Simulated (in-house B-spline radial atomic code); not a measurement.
Group 4, 1+ ions: the gap between the outer s and d levels

Computed with a B-spline radial code for spherical atoms: non-relativistic Hartree-Fock (point nucleus) and Dirac-Hartree-Fock (finite nucleus), averages of the listed configurations; Dirac values are occupation-weighted means over j unless j is named.

```csv
ion,configuration,ε(s) NR,ε(s) Dirac,gap NR,gap Dirac,spin-orbit splitting
Ti+,[Ar] 3d2 4s1,-12.7,-12.78,-5.531,-5.239,0.0388
Zr+,[Kr] 4d2 5s1,-11.74,-12.03,-3.145,-2.403,0.11
Hf+,[Xe] 4f14 5d1 6s2,-12.53,?,-4.717,?,?
Rf+,[Rn] 5f14 6d1 7s2,-11.58,-14.35,-5.472,0.9658,0.671
```

Energies in eV; the gap is ε(d) - ε(s), and the splitting is ε(l + 1/2) - ε(l - 1/2) of that shell. These are orbital energies, not promotion energies or level intervals; in light atoms the splitting exceeds the observed fine structure.

**Question.** What are the Dirac values for Hf+?

**Answer.** ε(6s) = -13.57 eV, a gap of -1.843 eV and a 5d splitting of 0.402 eV.

**Question.** What does the relativistic change of the gap mean for the chemistry?

**Answer.** In Hf+ relativity moves the d level up against the s level by 2.87 eV: s is stabilised directly and d destabilised through screening by the contracted s and p shells, which favours s occupation and d participation in bonding.

Timing: 8 timed runs behind this took 0.09 to 3.6 s of wall time each (median 0.85 s), on one thread (processor not recorded).
